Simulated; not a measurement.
Results at the PBE0-D4/def2-TZVP geometry: HOMO energy (PBE0/def2-TZVPP) -7.47 eV; size of the dipole moment (ωB97M-V/def2-TZVPP) 3.60 D; HOMO–LUMO gap (PBE0/def2-TZVPP) 7.75 eV.

Each molecule was computed in one conformer, which needn't be the lowest.

(1) Which molecule gave them?
A. `F[CH]([AlH2])[SiH3]`
B. `COC(O)C=N`
C. `O/C=C(\O)[SiH2]Cl`
D. `N=C(O)CCO`

## Answers

(1) D. The others give `F[CH]([AlH2])[SiH3]`: -7.71, 1.35, 6.00; `COC(O)C=N`: -7.94, 2.14, 7.23; `O/C=C(\O)[SiH2]Cl`: -6.64, 0.23, 6.37.

Wall-clock time of a run on species here: PBE0-D4/def2-TZVP vibrational analysis, 3 min. It ran on 2 threads of Arm Neoverse V1. Shared host; development build.
